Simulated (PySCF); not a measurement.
Ligand series L-Cu-X. Isolated molecules, 0 K electronic values unless said otherwise. One relaxed conformer stands for each flexible species; it need not be the lowest. Multiplicities are imposed; where one is given, others were not computed.

The charge on the central atom (Mulliken) from two functionals at the same geometries (TPSS-D3(BJ)/def2-SVP), both in PySCF: PBE-D3(BJ)/def2-TZVP and TPSSh-D3(BJ)/def2-TZVP. 

```tsv
species	PBE-D3(BJ)/def2-TZVP (e)	TPSSh-D3(BJ)/def2-TZVP (e)
L = CO, X = OH	0.27	0.31
L = NH3, X = Cl	0.19	0.24
L = NH3, X = CH3 ([Cu(NH3)(CH3)])	-0.13	-0.08
L = H2O, X = F	0.31	0.37
L = H2O, X = H ([Cu(H2O)(H)])	-0.30	-0.24
L = H2O, X = CN ([Cu(H2O)(CN)])	0.10	0.15
L = CNH, X = CH3 ([Cu(CNH)(CH3)])	-0.13	-0.11
L = CNH, X = OH	0.23	0.26
L = CNH, X = CN ([Cu(CNH)(CN)])	-0.11	-0.08
L = C2H4, X = CH3 ([Cu(C2H4)(CH3)])	-0.09	-0.06
```

Over these rows, drawn at random from the members with no instability flagged (it was tested for open shells, ions and some series alone), PBE minus TPSSh-D3(BJ): mean -0.04 e, from -0.07 e to -0.02 e.
